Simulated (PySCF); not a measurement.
An unknown is described by computed data only.

Elements present: C, H, N, O and Si. Monoisotopic mass: 147.0536 u.

| Quantity | Value |
| --- | --- |
| Dipole | 1.33 D [PBE0/pcSseg-1] |
| Rotational structure | rotational constants A, B, C: 4.327, 0.664, 0.635 GHz [GFN2-xTB] |
| 13C NMR | chemical shifts (computed TMS as zero) by class: 52.7 (1 C), 30.7 (1 C), 6.8 (2 C) ppm [GIAO PBE0/pcSseg-1] |
| 1H NMR | chemical shifts (computed TMS as zero) by class: 5.66 (1 H), 5.60 (1 H), 3.81 (3 H), 2.74 (3 H), 0.48 (2 H), 0.20 (2 H), 0.06 (1 H) ppm [GIAO PBE0/pcSseg-1] |
| NMR, other nuclei | isotropic shieldings of nuclei other than C and H, by class: 240 (1 N), 316 (1 O), 348 (1 Si), 363 (1 Si) ppm [GIAO PBE0/pcSseg-1] |

The electronic properties come from PySCF, for the isolated species, density fitting. Levels stand in brackets. The structure is a single GFN2-xTB conformer in the gas phase; no vibrational or solvent corrections. NMR classes are plain means over equivalent atoms (diastereotopic ones count apart unless rotation or inversion swaps them), as if these changed places fast.

Question: Which formula fits the mass and the elements?

Answer: C4H13NOSi2 (calculated 147.0536). No other formula that holds each of these elements comes within 0.0003 u with a fitting electron parity and a possible valence count.

Question: What is the compound? Reason from the data.

Answer: Numbering: `[CH3:1][NH:2][Si@H:3]1[CH2:4][Si@H:5]([O:6][CH3:7])[CH2:8]1`. Its formula, C4H13NOSi2, gives 1 degree of unsaturation: 1 ring and 0 π bonds in the structure found. 4 carbons fall into 3 classes; from least to most shielded: methoxy carbon [C7] (52.7 ppm), N-methyl carbon [C1] (30.7 ppm), ring sp3 carbon bound to silicon [C4/C8] (6.8 ppm, 2 C, up to 3.3 ppm apart in this geometry). Hydrogen classes from least to most shielded: 1 H on an oxygen-bound silicon, Si5 (5.66 ppm), 1 H on an SiH silicon, Si3 (5.60 ppm), 3 H on a methoxy carbon, C7 (3.81 ppm), 3 H on an N-methyl carbon, C1 (2.74 ppm), 2 H on 2 like atoms (sp3 carbon bound to silicon), C4/C8 (0.48 ppm), 2 H on 2 like atoms (sp3 carbon bound to silicon), C4/C8 (0.20 ppm), 1 H on a silicon-bound nitrogen, N2 (0.06 ppm). The other shieldings belong to: 240 ppm, silicon-bound nitrogen [N2]; 316 ppm, silyl ether oxygen [O6]; 348 ppm, oxygen-bound silicon [Si5]; 363 ppm, SiH silicon [Si3]. The optimised geometry has point group C1 and is an asymmetric top. Structure: `CN[Si@H]1C[Si@H](OC)C1`. Computed isomers that give other values at the same levels: `CN[SiH2]C(=O)CC[SiH3]` (13C chemical shifts (computed TMS as zero) by class: 254.5 (1 C), 49.4 (1 C), 30.9 (1 C), 2.7 (1 C) ppm); `N[SiH2]CC(=O)CC[SiH3]` (13C chemical shifts (computed TMS as zero) by class: 211.4 (1 C), 42.1 (1 C), 39.1 (1 C), 4.9 (1 C) ppm); `CN(C)[Si@H]1CC[SiH2]O1` (13C chemical shifts (computed TMS as zero) by class: 37.6 (2 C), 9.4 (1 C), 7.9 (1 C) ppm). The assignments are read from this structure; whether some other isomer fits the data as well wasn't checked.

Shape of the structure used: `[CH3:1][NH:2][Si@H:3]1[CH2:4][Si@H:5]([O:6][CH3:7])[CH2:8]1`: C1–N2–Si3–C4 73°, C4–Si5–O6–C7 -170°.

Time and hardware: 4 timed runs behind this (PBE0/pcSseg-1 NMR shielding; inputs of 21 atoms) needed 58 s to 2.7 min of wall time each, on one thread of various Arm Neoverse and Intel Xeon processors (where recorded). Some hosts were shared with other jobs, which can slow a run.
